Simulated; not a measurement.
Po16+, configuration [Xe] 4f14. Calculated with a radial shooting solver on a logarithmic mesh with Libxc functionals: non-relativistic Kohn-Sham, TPSS, spin-polarised, spherical densities, point nucleus; meta-GGA in the generalised Kohn-Sham scheme; relativity is left out, which matters for an element this heavy.

Unscreened Slater integrals over Kohn-Sham orbitals (hartree). They are taken over the spin-up orbitals.

integral,value
"F0(5p,5p)",1.0247
"F2(5p,5p)",0.55908
"F0(5p,5s)",1.0439
"G1(5p,5s)",0.72883
"F0(5p,4f)",1.2600
"F2(5p,4f)",0.39109
"G2(5p,4f)",0.12143
"G4(5p,4f)",0.11187
"F0(5p,4d)",1.2601
"F2(5p,4d)",0.39438
"G1(5p,4d)",0.10851
"G3(5p,4d)",0.10971
"F0(5s,5s)",1.0646
"F0(5s,4f)",1.2989
"G3(5s,4f)",0.12730
"F0(5s,4d)",1.2989
"G2(5s,4d)",0.12088
"F0(4f,4f)",2.2003
"F2(4f,4f)",1.1255
"F4(4f,4f)",0.72439
"F6(4f,4f)",0.52671
"F0(4f,4d)",2.1702
"F2(4f,4d)",1.0799
"F4(4f,4d)",0.69919
"G1(4f,4d)",1.1948
"G3(4f,4d)",0.78918
"G5(4f,4d)",0.56936
"F0(4d,4d)",2.1681
"F2(4d,4d)",1.1101
"F4(4d,4d)",0.74873

The run behind this took 0.19 s of wall time on one thread (processor not recorded).
